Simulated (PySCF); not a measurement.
Species: C4H10AsBFN.
Numbering: `[F:1][C@@H:2]1[CH2:3][CH2:4][N:5]([BH:6][AsH2:7])[CH2:8]1` (hydrogens: H9 on C2; H10, H11 on C3; H12, H13 on C4; H14 on B6; H15, H16 on As7; H17, H18 on C8)

A GFN2-xTB structure was refined with PBE0-D3(BJ)/def2-SVP geometry optimisation, gas phase in PySCF. Its GFN2-xTB values:

| coordinate | GFN2-xTB |
| --- | --- |
| C2–C3 | 1.526 Å |
| C2–C8 | 1.533 Å |
| C2–H9 | 1.094 Å |
| C3–C4 | 1.527 Å |
| C3–H10 | 1.090 Å |
| C3–H11 | 1.088 Å |
| C4–N5 | 1.453 Å |
| C4–H12 | 1.098 Å |
| C4–H13 | 1.089 Å |
| N5–B6 | 1.378 Å |
| N5–C8 | 1.455 Å |
| B6–As7 | 2.023 Å |
| B6–H14 | 1.177 Å |
| As7–H15 | 1.512 Å |
| C8–H17 | 1.097 Å |
| C8–H18 | 1.095 Å |
| F1–C2–C3 | 109.6° |
| C2–C8–N5 | 106.7° |
| C3–C2–C8 | 104.4° |
| C3–C4–N5 | 104.1° |
| C4–N5–B6 | 126.2° |
| C4–N5–C8 | 108.2° |
| N5–B6–As7 | 121.7° |
| B6–N5–C8 | 125.5° |
| F1–C2–C3–C4 | -87° |
| F1–C2–C8–N5 | 106° |
| C3–C4–N5–B6 | -149° |
| C4–N5–C8–C2 | -13° |

**Question.** How do these coordinates change at the PBE0-D3(BJ)/def2-SVP level?

**Answer.** 
```csv
coordinate,PBE0-D3(BJ)/def2-SVP (Å or °),change
B6–H14,1.210,+0.033
As7–H15,1.525,+0.013
B6–As7,2.036,+0.013
N5–B6,1.390,+0.012
C3–H10,1.102,+0.012
C2–C8,1.522,-0.011
C3–H11,1.099,+0.011
C4–N5,1.463,+0.010
C4–H13,1.098,+0.009
C2–C3,1.518,-0.008
C8–H18,1.102,+0.007
C2–H9,1.101,+0.007
N5–C8,1.461,+0.006
C3–C4,1.521,-0.006
C4–H12,1.104,+0.006
C8–H17,1.102,+0.005
C4–N5–B6,124.6,-1.6
C2–C8–N5,105.6,-1.1
C4–N5–C8,109.3,+1.1
N5–B6–As7,122.7,+1.0
F1–C2–C3,108.7,-0.9
C3–C2–C8,103.6,-0.8
C3–C4–N5,103.5,-0.6
B6–N5–C8,126.0,+0.5
F1–C2–C8–N5,93,-13
C4–N5–C8–C2,-2,+11
F1–C2–C3–C4,-79,+8
C3–C4–N5–B6,-153,-4
```

The energy falls by 9.5 kJ/mol over 9 energy and gradient evaluations, the largest force component goes from 0.0158 to 3.8e-04 Eh/bohr, and the atoms move by 0.174 Å rms after alignment. The bond that changes most is B6–H14 (three-coordinate boron to B–H hydrogen), which lengthens by 0.033 Å. Bonds longer at the end by more than 0.005 Å: 14 of 18; shorter: 3. Among the dihedrals that turn most is H14–B6–As7–H15, from 124° to 142°. Rotational constants go from 3590, 563.7, 514.1 to 3593, 561.9, 517.1 MHz.

The run used 180 basis functions and 58 SCF cycles in all. Cost: about 5 min of CPU time on one thread; the machine was shared, so the figure is rough.

Whether it is a minimum is left open (no frequencies). One conformer, not necessarily the lowest.
